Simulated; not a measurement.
C₇H₅O₂Ru⁻, that is RuCp(CO)2 with one electron more. Charge -1, multiplicity 3. Geometry PBE-D4/def2-SVP, that of the neutral doublet.

Cartesian coordinates in Å:
```
Ru 0.733 0.092 0.500
C -1.317 -0.895 0.480
C -0.471 -1.676 -0.373
C -0.014 -0.835 -1.439
C -0.617 0.469 -1.269
C -1.420 0.432 -0.086
H -1.832 -1.251 1.380
H -0.192 -2.726 -0.216
H 0.642 -1.137 -2.264
H -0.492 1.329 -1.938
H -2.020 1.258 0.312
C 0.778 0.912 2.176
O 0.740 1.458 3.207
C 2.280 0.987 -0.040
O 3.204 1.583 -0.432
```

In the def2 sets Ru takes a core potential; there is no spin–orbit coupling. At PBE-D4/def2-TZVP, r2SCAN-D4/def2-TZVP, PBE0-D4/def2-TZVP the highest occupied level of the charge -1 triplet lies above zero (up to 2.94 eV). By energy differences it is unbound by 0.70 eV (vertical, to the charge 0 doublet, at r2SCAN-D4/def2-TZVP) and held by the finite basis. At PBE0-D4/def2-TZVP a singlet of charge -1 lies 2.13 eV below the triplet at the same geometry.

Question: Estimate the α-spin orbital energies around the gap (eV) with PBE-D4/def2-TZVP, r2SCAN-D4/def2-TZVP, PBE0-D4/def2-TZVP.

Answer: 
```json
{"orbital": "HOMO−5", "PBE-D4/def2-TZVP": "-2.64", "r2SCAN-D4/def2-TZVP": "-2.79", "PBE0-D4/def2-TZVP": "-3.77"}
{"orbital": "HOMO−4", "PBE-D4/def2-TZVP": "-1.68", "r2SCAN-D4/def2-TZVP": "-1.81", "PBE0-D4/def2-TZVP": "-2.82"}
{"orbital": "HOMO−3", "PBE-D4/def2-TZVP": "-1.15", "r2SCAN-D4/def2-TZVP": "-1.30", "PBE0-D4/def2-TZVP": "-2.31"}
{"orbital": "HOMO−2", "PBE-D4/def2-TZVP": "-1.03", "r2SCAN-D4/def2-TZVP": "-1.25", "PBE0-D4/def2-TZVP": "-2.29"}
{"orbital": "HOMO−1", "PBE-D4/def2-TZVP": "-0.09", "r2SCAN-D4/def2-TZVP": "-0.31", "PBE0-D4/def2-TZVP": "-1.04"}
{"orbital": "HOMO", "PBE-D4/def2-TZVP": "2.90", "r2SCAN-D4/def2-TZVP": "2.94", "PBE0-D4/def2-TZVP": "2.29"}
{"orbital": "LUMO", "PBE-D4/def2-TZVP": "3.35", "r2SCAN-D4/def2-TZVP": "3.59", "PBE0-D4/def2-TZVP": "4.07"}
{"orbital": "LUMO+1", "PBE-D4/def2-TZVP": "3.43", "r2SCAN-D4/def2-TZVP": "3.84", "PBE0-D4/def2-TZVP": "4.14"}
{"orbital": "LUMO+2", "PBE-D4/def2-TZVP": "3.81", "r2SCAN-D4/def2-TZVP": "4.11", "PBE0-D4/def2-TZVP": "4.68"}
{"orbital": "LUMO+3", "PBE-D4/def2-TZVP": "3.82", "r2SCAN-D4/def2-TZVP": "4.14", "PBE0-D4/def2-TZVP": "4.76"}
{"orbital": "LUMO+4", "PBE-D4/def2-TZVP": "3.98", "r2SCAN-D4/def2-TZVP": "4.25", "PBE0-D4/def2-TZVP": "4.91"}
{"orbital": "LUMO+5", "PBE-D4/def2-TZVP": "4.24", "r2SCAN-D4/def2-TZVP": "4.67", "PBE0-D4/def2-TZVP": "4.99"}
{"orbital": "β HOMO", "PBE-D4/def2-TZVP": "-0.68", "r2SCAN-D4/def2-TZVP": "-0.74", "PBE0-D4/def2-TZVP": "-1.68"}
{"orbital": "β LUMO", "PBE-D4/def2-TZVP": "0.84", "r2SCAN-D4/def2-TZVP": "1.24", "PBE0-D4/def2-TZVP": "2.07"}
```

Wall times with 15 atoms in the input: PBE-D4/def2-TZVP single point, 16 s; r2SCAN-D4/def2-TZVP single point, 33 s; PBE0-D4/def2-TZVP single point, 61 s. They ran on 4 threads of Arm Neoverse V2. Launch command: `dft run in.yaml --threads 4 --pin off --events-out ev --progress --plain --max-ram 6963MiB`. Each time covers all that its run computed. The hosts were shared, so the times are rough. The program was a development build.
